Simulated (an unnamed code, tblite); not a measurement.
Cost and result up the ladder for Ru3(CO)12 D3h (Ru3C12O12) (27 atoms). The state is a singlet with charge 0. Geometry: PBE-D4/def2-SVP.

Cartesian coordinates in Å:
```
Ru -0.8162 -0.1485 -1.4426
C -2.4131 -0.6097 -0.4400
O -3.4372 -0.8971 0.0169
C -1.7697 1.1911 -2.3964
O -2.3563 1.9904 -2.9957
C -1.0163 -1.6982 -2.5251
O -1.1519 -2.6290 -3.2014
C 0.8231 0.3204 -2.3708
O 1.7167 0.5840 -3.0578
Ru 0.7714 -1.3190 0.6590
C 0.8688 -3.0886 -0.0284
O 0.9420 -4.1740 -0.4268
C 1.7642 -1.4113 2.2773
O 2.3742 -1.4920 3.2590
C -0.8666 -1.7497 1.6077
O -1.7638 -2.1304 2.2324
C 2.3694 -0.8205 -0.3239
O 3.3897 -0.6503 -0.8435
Ru 0.0444 1.4675 0.7834
C -0.7476 3.1105 0.2479
O -1.2211 4.1229 -0.0572
C 1.6613 1.8945 -0.2024
O 2.6238 2.2870 -0.7119
C 0.9010 1.8967 2.4252
O 1.4150 2.1823 3.4234
C -1.5749 0.9647 1.7285
O -2.5302 0.8063 2.3629
```

The unnamed code on 2 threads of AMD EPYC 7R13 on a shared host and a share (18 GiB) of an NVIDIA H100 80GB HBM3; xTB runs through tblite. Times are rough, summed over both states, and most runs start from the orbitals of an earlier one. PBE0-D4/def2-TZVP serves as the yardstick here, not as an exact answer. The other state is a doublet.

In the def2 sets Ru takes a core potential; there is no spin–orbit coupling. The xTB rows come from tblite. Single mean-field runs in def2-TZVP are fitted with def2-universal-jkfit. HOMO above LUMO, or a gap near zero within one spin, warns that the state may not be the lowest or that an electron is smeared out.

Raw xTB energies of ions are shifted by several eV.

```csv
level,functions,vertical IE (eV),difference from PBE0-D4/def2-TZVP (eV),remarks
BLYP-D4/def2-TZVP,864,8.17,-0.28,gap within one spin near zero (+1 doublet)
PBE0-D4/def2-TZVP (with forces),864,8.45,0.00,–
PBE-D4/def2-TZVP (with forces),864,8.33,-0.12,gap within one spin near zero (+1 doublet)
GFN2-xTB,123,13.27,4.83,–
GFN1-xTB,123,14.90,6.45,–
```

Task: Estimate how long each takes.

Result: BLYP-D4/def2-TZVP 31 s; PBE-D4/def2-TZVP (with forces) 39 s; PBE0-D4/def2-TZVP (with forces) 82 s. On shared hardware such times vary by a factor of up to 3.

Wall times with 27 atoms in the input: BLYP-D4/def2-TZVP single point in the unnamed code (2 runs), 11 to 21 s each on one NVIDIA H100 GPU, with 2 threads; PBE-D4/def2-TZVP single point in the unnamed code (2 runs), 15 to 24 s each on one NVIDIA H100 GPU, with 2 threads; PBE0-D4/def2-TZVP single point in the unnamed code (2 runs), 15 to 68 s each on one NVIDIA H100 GPU, with 2 threads. They ran on 2 threads of AMD EPYC 7R13, plus one NVIDIA H100 GPU. The machines and some GPUs were shared, and the unnamed code was a development build.
